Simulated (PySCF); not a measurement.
# Energy of Po⁺ (polonium, charge +1) between two integer charges

The 6p alpha orbital of [Xe] 4f14 5d10 6s2 6p3 is emptied in steps (occupation f), with all orbitals relaxed, ending at [Xe] 4f14 5d10 6s2 6p2. Calculation: PySCF 2.14, in def2-TZVP with the def2 core potential (60 electrons); scalar relativity through the core potential. The exact energy is a straight line in f; departures are measured from the line between the end points of the same method.

Q: Among UHF, LDA, PBE, PBE0, r2SCAN, LC-wPBE, BHandHLYP, wB97X, B3LYP, r2SCAN0, which shows the largest delocalisation error (convex curve), and which is closest to linear?

A: Most convex: LDA (-1.044 eV at f = 0.5); closest to linear: LC-wPBE (-0.071 eV).

```json
{"f": "1", "UHF (eV)": "0.000", "LDA (eV)": "0.000", "PBE (eV)": "0.000", "PBE0 (eV)": "0.000", "r2SCAN (eV)": "0.000", "LC-wPBE (eV)": "0.000", "BHandHLYP (eV)": "0.000", "wB97X (eV)": "0.000", "B3LYP (eV)": "0.000", "r2SCAN0 (eV)": "0.000"}
{"f": "0.75", "UHF (eV)": "0.080", "LDA (eV)": "-0.780", "PBE (eV)": "-0.757", "PBE0 (eV)": "-0.548", "r2SCAN (eV)": "-0.709", "LC-wPBE (eV)": "-0.055", "BHandHLYP (eV)": "-0.358", "wB97X (eV)": "-0.111", "B3LYP (eV)": "-0.609", "r2SCAN0 (eV)": "-0.518"}
{"f": "0.5", "UHF (eV)": "0.105", "LDA (eV)": "-1.044", "PBE (eV)": "-1.010", "PBE0 (eV)": "-0.729", "r2SCAN (eV)": "-0.933", "LC-wPBE (eV)": "-0.071", "BHandHLYP (eV)": "-0.479", "wB97X (eV)": "-0.151", "B3LYP (eV)": "-0.813", "r2SCAN0 (eV)": "-0.680"}
{"f": "0.25", "UHF (eV)": "0.077", "LDA (eV)": "-0.784", "PBE (eV)": "-0.758", "PBE0 (eV)": "-0.545", "r2SCAN (eV)": "-0.692", "LC-wPBE (eV)": "-0.050", "BHandHLYP (eV)": "-0.359", "wB97X (eV)": "-0.114", "B3LYP (eV)": "-0.610", "r2SCAN0 (eV)": "-0.502"}
{"f": "0", "UHF (eV)": "0.000", "LDA (eV)": "0.000", "PBE (eV)": "0.000", "PBE0 (eV)": "0.000", "r2SCAN (eV)": "0.000", "LC-wPBE (eV)": "0.000", "BHandHLYP (eV)": "0.000", "wB97X (eV)": "0.000", "B3LYP (eV)": "0.000", "r2SCAN0 (eV)": "0.000"}
```

```
   method  E(f=0) − E(f=1) (eV)  −ε at f=1 (eV)  −ε at f=0.5 (eV)
      UHF                17.478          17.911            17.471
      LDA                18.047          13.903            18.036
      PBE                17.838          13.809            17.836
     PBE0                17.941          15.016            17.949
   r2SCAN                18.075          14.260            18.121
  LC-wPBE                17.992          17.686            18.008
BHandHLYP                17.806          15.898            17.804
    wB97X                17.588          17.004            17.579
    B3LYP                17.864          14.626            17.860
  r2SCAN0                18.133          15.337            18.178
```

Reference removal energy between the ground levels: 19.3 ± 1.7 eV (semi-empirical (NIST evaluation); NIST Atomic Spectra Database, ionization energies). The calculation has no spin-orbit coupling. UHF lacks correlation.

Time and hardware: 10 timed runs behind this took 0.28 to 4.7 s of wall time each (median 2.4 s), on one thread of AMD EPYC 9R45. The hosts were shared with other jobs.
